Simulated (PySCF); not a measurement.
PySCF job for F4S, SMILES FS(F)(F)F (connectivity only; charge and spin as stated), charge -1, multiplicity 2, PBE/def2-SVPD. Geometry: r2SCAN-D4/def2-SVPD. The multiplicity is an assumed one; other spin states were not compared.

```python
import numpy as np
from pyscf import gto, scf, dft, lo
from pyscf.data import radii
from pyscf.prop.polarizability import uks as pol

mol = gto.M(
    atom='''
    F    -0.22826582    1.61342623    0.00000001
    S     0.42779365   -0.25856602   -0.00000000
    F     0.33191614   -0.26670594   -1.77344935
    F     0.33191613   -0.26670595    1.77344935
    F    -1.19608850   -0.62034141   -0.00000001
    ''',
    basis='def2-SVPD',
    charge=-1,
    spin=1,
    max_memory=1600,
    verbose=4,
)
mf = dft.UKS(mol, xc='pbe').density_fit(auxbasis='def2-universal-jkfit')
mf.grids.level = 3
mf.conv_tol = 1e-10
mf.max_cycle = 100
mf.kernel()
fine, coarse = mf.grids, dft.Grids(mol).set(level=1).build(with_non0tab=True)
for _ in range(3):  # follow internal instabilities
    mf.grids = coarse
    mo, _, stable, _ = mf.stability(return_status=True, nroots=4)
    mf.grids = fine
    if stable:
        break
    mf.kernel(mf.make_rdm1(mo, mf.mo_occ))
mf.analyze()

# [left out here: the lines that compute and print the populations, bond orders and multipoles]
```

It prints:

```
[...]
MO #109 energy= 3.47109600412615   | 3.47274699769576   occ= 0 | 0
MO #110 energy= 3.48570106213266   | 3.49080073719325   occ= 0 | 0
MO #111 energy= 3.49598988151786   | 3.50074700332603   occ= 0 | 0
MO #112 energy= 3.51603942565784   | 3.51932672609995   occ= 0 | 0
MO #113 energy= 3.53176726515626   | 3.53898409126304   occ= 0 | 0
MO #114 energy= 3.5510906086112    | 3.56639766439525   occ= 0 | 0
MO #115 energy= 3.57409685824164   | 3.57902623525079   occ= 0 | 0
MO #116 energy= 3.57870857618639   | 3.58345610681594   occ= 0 | 0
MO #117 energy= 3.59392462127984   | 3.60439475851442   occ= 0 | 0
MO #118 energy= 3.61844553797061   | 3.62976313304723   occ= 0 | 0
MO #119 energy= 3.64161391109148   | 3.64409745967819   occ= 0 | 0

To work with the spin densities directly, `use mulliken_meta_spin()` only printing them here.

 ** Mulliken spin pop alpha/beta on meta-lowdin orthogonal AOs **
 ** Mulliken Spin Density (per AO)  **
spin_pop of  0 F 1s       -0.00000
spin_pop of  0 F 2s        0.01117
spin_pop of  0 F 3s        0.00143
spin_pop of  0 F 4s       -0.00002
spin_pop of  0 F 2px       0.06964
spin_pop of  0 F 2py       0.14724
spin_pop of  0 F 2pz       0.00069
spin_pop of  0 F 3px      -0.00007
spin_pop of  0 F 3py       0.00167
spin_pop of  0 F 3pz      -0.00045
spin_pop of  0 F 4px       0.00008
spin_pop of  0 F 4py       0.00006
spin_pop of  0 F 4pz       0.00001
spin_pop of  0 F 3dxy      0.00003
spin_pop of  0 F 3dyz      0.00001
spin_pop of  0 F 3dz^2     0.00005
spin_pop of  0 F 3dxz      0.00000
spin_pop of  0 F 3dx2-y2    0.00002
spin_pop of  0 F 4dxy      0.00002
spin_pop of  0 F 4dyz      0.00001
spin_pop of  0 F 4dz^2     0.00023
spin_pop of  0 F 4dxz      0.00000
spin_pop of  0 F 4dx2-y2    0.00005
spin_pop of  1 S 1s       -0.00000
spin_pop of  1 S 2s        0.00000
spin_pop of  1 S 3s        0.00583
spin_pop of  1 S 4s        0.00076
spin_pop of  1 S 5s       -0.00029
spin_pop of  1 S 2px       0.00000
spin_pop of  1 S 2py       0.00005
spin_pop of  1 S 2pz      -0.00000
spin_pop of  1 S 3px       0.01729
spin_pop of  1 S 3py       0.60209
spin_pop of  1 S 3pz       0.01043
spin_pop of  1 S 4px       0.00021
spin_pop of  1 S 4py       0.00199
spin_pop of  1 S 4pz       0.00003
spin_pop of  1 S 5px       0.00002
spin_pop of  1 S 5py       0.00052
spin_pop of  1 S 5pz      -0.00001
spin_pop of  1 S 3dxy      0.00487
spin_pop of  1 S 3dyz      0.00063
spin_pop of  1 S 3dz^2     0.00152
spin_pop of  1 S 3dxz      0.00014
spin_pop of  1 S 3dx2-y2    0.00857
spin_pop of  1 S 4dxy      0.00069
spin_pop of  1 S 4dyz     -0.00003
spin_pop of  1 S 4dz^2     0.00002
spin_pop of  1 S 4dxz     -0.00000
spin_pop of  1 S 4dx2-y2    0.00062
spin_pop of  2 F 1s       -0.00000
spin_pop of  2 F 2s        0.00042
spin_pop of  2 F 3s        0.00015
spin_pop of  2 F 4s        0.00003
spin_pop of  2 F 2px      -0.00040
spin_pop of  2 F 2py       0.03673
spin_pop of  2 F 2pz      -0.00583
spin_pop of  2 F 3px       0.00003
spin_pop of  2 F 3py       0.00065
spin_pop of  2 F 3pz       0.00003
spin_pop of  2 F 4px       0.00000
spin_pop of  2 F 4py       0.00006
spin_pop of  2 F 4pz       0.00013
spin_pop of  2 F 3dxy      0.00004
spin_pop of  2 F 3dyz      0.00001
spin_pop of  2 F 3dz^2     0.00001
spin_pop of  2 F 3dxz     -0.00000
spin_pop of  2 F 3dx2-y2    0.00004
spin_pop of  2 F 4dxy      0.00018
spin_pop of  2 F 4dyz      0.00006
spin_pop of  2 F 4dz^2     0.00004
spin_pop of  2 F 4dxz      0.00001
spin_pop of  2 F 4dx2-y2    0.00024
spin_pop of  3 F 1s       -0.00000
spin_pop of  3 F 2s        0.00042
spin_pop of  3 F 3s        0.00015
spin_pop of  3 F 4s        0.00003
spin_pop of  3 F 2px      -0.00040
spin_pop of  3 F 2py       0.03673
spin_pop of  3 F 2pz      -0.00583
spin_pop of  3 F 3px       0.00003
spin_pop of  3 F 3py       0.00065
spin_pop of  3 F 3pz       0.00003
spin_pop of  3 F 4px       0.00000
spin_pop of  3 F 4py       0.00006
spin_pop of  3 F 4pz       0.00013
spin_pop of  3 F 3dxy      0.00004
spin_pop of  3 F 3dyz      0.00001
spin_pop of  3 F 3dz^2     0.00001
spin_pop of  3 F 3dxz     -0.00000
spin_pop of  3 F 3dx2-y2    0.00004
spin_pop of  3 F 4dxy      0.00018
spin_pop of  3 F 4dyz      0.00006
spin_pop of  3 F 4dz^2     0.00004
spin_pop of  3 F 4dxz      0.00001
spin_pop of  3 F 4dx2-y2    0.00024
spin_pop of  4 F 1s       -0.00000
spin_pop of  4 F 2s        0.00443
spin_pop of  4 F 3s        0.00056
spin_pop of  4 F 4s        0.00056
spin_pop of  4 F 2px       0.01929
spin_pop of  4 F 2py       0.02044
spin_pop of  4 F 2pz      -0.00017
spin_pop of  4 F 3px       0.00016
spin_pop of  4 F 3py       0.00056
spin_pop of  4 F 3pz       0.00005
spin_pop of  4 F 4px       0.00058
spin_pop of  4 F 4py       0.00000
spin_pop of  4 F 4pz      -0.00000
spin_pop of  4 F 3dxy      0.00004
spin_pop of  4 F 3dyz     -0.00000
spin_pop of  4 F 3dz^2     0.00004
spin_pop of  4 F 3dxz      0.00001
spin_pop of  4 F 3dx2-y2    0.00000
spin_pop of  4 F 4dxy      0.00005
spin_pop of  4 F 4dyz     -0.00001
spin_pop of  4 F 4dz^2     0.00029
spin_pop of  4 F 4dxz      0.00001
spin_pop of  4 F 4dx2-y2   -0.00001
 ** Mulliken Spin Density (per atom)  **
spin density of  0 F =      0.23187
spin density of  1 S =      0.65597
spin density of  2 F =      0.03264
spin density of  3 F =      0.03264
spin density of  4 F =      0.04688
 ** Mulliken pop alpha/beta on meta-lowdin orthogonal AOs **
 ** Mulliken pop       alpha | beta **
pop of  0 F 1s        0.99998 | 0.99998
pop of  0 F 2s        0.99298 | 0.98181
pop of  0 F 3s        0.00477 | 0.00334
pop of  0 F 4s        0.00147 | 0.00149
pop of  0 F 2px       0.99344 | 0.92380
pop of  0 F 2py       0.91914 | 0.77189
pop of  0 F 2pz       0.98429 | 0.98360
pop of  0 F 3px       0.00341 | 0.00348
pop of  0 F 3py       0.00341 | 0.00174
pop of  0 F 3pz       0.00326 | 0.00371
pop of  0 F 4px       0.00029 | 0.00021
pop of  0 F 4py       0.00028 | 0.00022
pop of  0 F 4pz       0.00021 | 0.00021
pop of  0 F 3dxy      0.00030 | 0.00027
pop of  0 F 3dyz      0.00022 | 0.00021
pop of  0 F 3dz^2     0.00024 | 0.00019
pop of  0 F 3dxz      0.00004 | 0.00004
pop of  0 F 3dx2-y2    0.00041 | 0.00039
pop of  0 F 4dxy      0.00039 | 0.00037
pop of  0 F 4dyz      0.00058 | 0.00058
pop of  0 F 4dz^2     0.00046 | 0.00022
pop of  0 F 4dxz      0.00014 | 0.00014
pop of  0 F 4dx2-y2    0.00056 | 0.00050
pop of  1 S 1s        1.00000 | 1.00000
pop of  1 S 2s        0.99989 | 0.99989
pop of  1 S 3s        0.91868 | 0.91285
pop of  1 S 4s        0.00715 | 0.00639
pop of  1 S 5s        0.00086 | 0.00115
pop of  1 S 2px       0.99990 | 0.99990
pop of  1 S 2py       0.99996 | 0.99991
pop of  1 S 2pz       0.99989 | 0.99990
pop of  1 S 3px       0.45599 | 0.43869
pop of  1 S 3py       0.97829 | 0.37620
pop of  1 S 3pz       0.36125 | 0.35082
pop of  1 S 4px       0.00382 | 0.00360
pop of  1 S 4py       0.00476 | 0.00277
pop of  1 S 4pz       0.00528 | 0.00525
pop of  1 S 5px       0.00083 | 0.00081
pop of  1 S 5py       0.00060 | 0.00009
pop of  1 S 5pz       0.00052 | 0.00053
pop of  1 S 3dxy      0.01067 | 0.00580
pop of  1 S 3dyz      0.00760 | 0.00697
pop of  1 S 3dz^2     0.01593 | 0.01441
pop of  1 S 3dxz      0.00816 | 0.00802
pop of  1 S 3dx2-y2    0.01499 | 0.00642
pop of  1 S 4dxy      0.00098 | 0.00029
pop of  1 S 4dyz      0.00005 | 0.00009
pop of  1 S 4dz^2     0.00135 | 0.00133
pop of  1 S 4dxz      0.00019 | 0.00019
pop of  1 S 4dx2-y2    0.00104 | 0.00042
pop of  2 F 1s        0.99998 | 0.99998
pop of  2 F 2s        0.96714 | 0.96672
pop of  2 F 3s        0.00271 | 0.00256
pop of  2 F 4s        0.00222 | 0.00219
pop of  2 F 2px       0.97409 | 0.97448
pop of  2 F 2py       0.99268 | 0.95595
pop of  2 F 2pz       0.82647 | 0.83230
pop of  2 F 3px       0.00267 | 0.00264
pop of  2 F 3py       0.00320 | 0.00255
pop of  2 F 3pz       0.00071 | 0.00067
pop of  2 F 4px       0.00024 | 0.00023
pop of  2 F 4py       0.00032 | 0.00027
pop of  2 F 4pz       0.00110 | 0.00097
pop of  2 F 3dxy      0.00009 | 0.00005
pop of  2 F 3dyz      0.00053 | 0.00051
pop of  2 F 3dz^2     0.00138 | 0.00137
pop of  2 F 3dxz      0.00049 | 0.00050
pop of  2 F 3dx2-y2    0.00012 | 0.00007
pop of  2 F 4dxy      0.00036 | 0.00018
pop of  2 F 4dyz      0.00059 | 0.00054
pop of  2 F 4dz^2     0.00094 | 0.00090
pop of  2 F 4dxz      0.00056 | 0.00055
pop of  2 F 4dx2-y2    0.00048 | 0.00024
pop of  3 F 1s        0.99998 | 0.99998
pop of  3 F 2s        0.96714 | 0.96672
pop of  3 F 3s        0.00271 | 0.00256
pop of  3 F 4s        0.00222 | 0.00219
pop of  3 F 2px       0.97409 | 0.97448
pop of  3 F 2py       0.99268 | 0.95595
pop of  3 F 2pz       0.82647 | 0.83230
pop of  3 F 3px       0.00267 | 0.00264
pop of  3 F 3py       0.00320 | 0.00255
pop of  3 F 3pz       0.00071 | 0.00067
pop of  3 F 4px       0.00024 | 0.00023
pop of  3 F 4py       0.00032 | 0.00027
pop of  3 F 4pz       0.00110 | 0.00097
pop of  3 F 3dxy      0.00009 | 0.00005
pop of  3 F 3dyz      0.00053 | 0.00051
pop of  3 F 3dz^2     0.00138 | 0.00137
pop of  3 F 3dxz      0.00049 | 0.00050
pop of  3 F 3dx2-y2    0.00012 | 0.00007
pop of  3 F 4dxy      0.00036 | 0.00018
pop of  3 F 4dyz      0.00059 | 0.00054
pop of  3 F 4dz^2     0.00094 | 0.00090
pop of  3 F 4dxz      0.00056 | 0.00055
pop of  3 F 4dx2-y2    0.00048 | 0.00024
pop of  4 F 1s        0.99998 | 0.99998
pop of  4 F 2s        0.96013 | 0.95570
pop of  4 F 3s        0.00362 | 0.00306
pop of  4 F 4s        0.00187 | 0.00131
pop of  4 F 2px       0.79993 | 0.78063
pop of  4 F 2py       0.97632 | 0.95588
pop of  4 F 2pz       0.97690 | 0.97707
pop of  4 F 3px       0.00054 | 0.00038
pop of  4 F 3py       0.00217 | 0.00161
pop of  4 F 3pz       0.00175 | 0.00171
pop of  4 F 4px       0.00112 | 0.00054
pop of  4 F 4py       0.00041 | 0.00041
pop of  4 F 4pz       0.00046 | 0.00047
pop of  4 F 3dxy      0.00109 | 0.00105
pop of  4 F 3dyz      0.00010 | 0.00011
pop of  4 F 3dz^2     0.00067 | 0.00064
pop of  4 F 3dxz      0.00086 | 0.00085
pop of  4 F 3dx2-y2    0.00152 | 0.00152
pop of  4 F 4dxy      0.00071 | 0.00066
pop of  4 F 4dyz      0.00032 | 0.00033
pop of  4 F 4dz^2     0.00074 | 0.00045
pop of  4 F 4dxz      0.00073 | 0.00072
pop of  4 F 4dx2-y2    0.00100 | 0.00101
In total            27.00000 | 26.00000
 [note: PySCF takes these on meta-Lowdin orbitals]
 ** Mulliken atomic charges   ( Nelec_alpha | Nelec_beta ) **
charge of  0F =     -0.58864  (     4.91025      4.67838 )
charge of  1S =      1.05867  (     7.79865      7.14268 )
charge of  2F =     -0.52550  (     4.77907      4.74643 )
charge of  3F =     -0.52550  (     4.77907      4.74643 )
charge of  4F =     -0.41903  (     4.73296      4.68607 )

WARN: System has nonzero charge -1; the dipole moment is origin-dependent.
Location of origin: [0. 0. 0.]

Dipole moment(X, Y, Z, Debye):  0.73267, -1.97002,  0.00000
Mulliken charges [-0.5065  0.9796 -0.5441 -0.5441 -0.3848] spin [0.183  0.7903 0.0082 0.0082 0.0103]
lowdin charges [-0.5553  1.2023 -0.5855 -0.5855 -0.476 ] spin [0.2487 0.5645 0.058  0.058  0.0708]
meta_lowdin charges [-0.5886  1.0587 -0.5255 -0.5255 -0.419 ] spin [0.2319 0.656  0.0326 0.0326 0.0469]
bond order F1-S2: Mayer 0.531, Wiberg (Lowdin) 1.072
bond order F1-F3: Mayer -0.024, Wiberg (Lowdin) 0.188
bond order S2-F3: Mayer 0.611, Wiberg (Lowdin) 1.472
bond order F1-F4: Mayer -0.024, Wiberg (Lowdin) 0.188
bond order S2-F4: Mayer 0.611, Wiberg (Lowdin) 1.472
bond order F3-F4: Mayer 0.067, Wiberg (Lowdin) 0.144
bond order F1-F5: Mayer -0.020, Wiberg (Lowdin) 0.282
bond order S2-F5: Mayer 0.696, Wiberg (Lowdin) 1.520
bond order F3-F5: Mayer -0.034, Wiberg (Lowdin) 0.316
bond order F4-F5: Mayer -0.034, Wiberg (Lowdin) 0.316
dipole / D [ 0.7327 -1.97    0.    ] traceless quadrupole (Buckingham) / D A [[ 7.7932  0.9195  0.    ]
 [ 0.9195 -1.2801 -0.    ]
 [ 0.     -0.     -6.5131]]
ESP charges [-0.4017  0.2394 -0.3417 -0.3417 -0.1543]
Isotropic polarizability 46.406436779
Polarizability anisotropy 11.7059533227
```

The calculation finished and met its thresholds.

Cost: roughly 2.3 core-minutes.
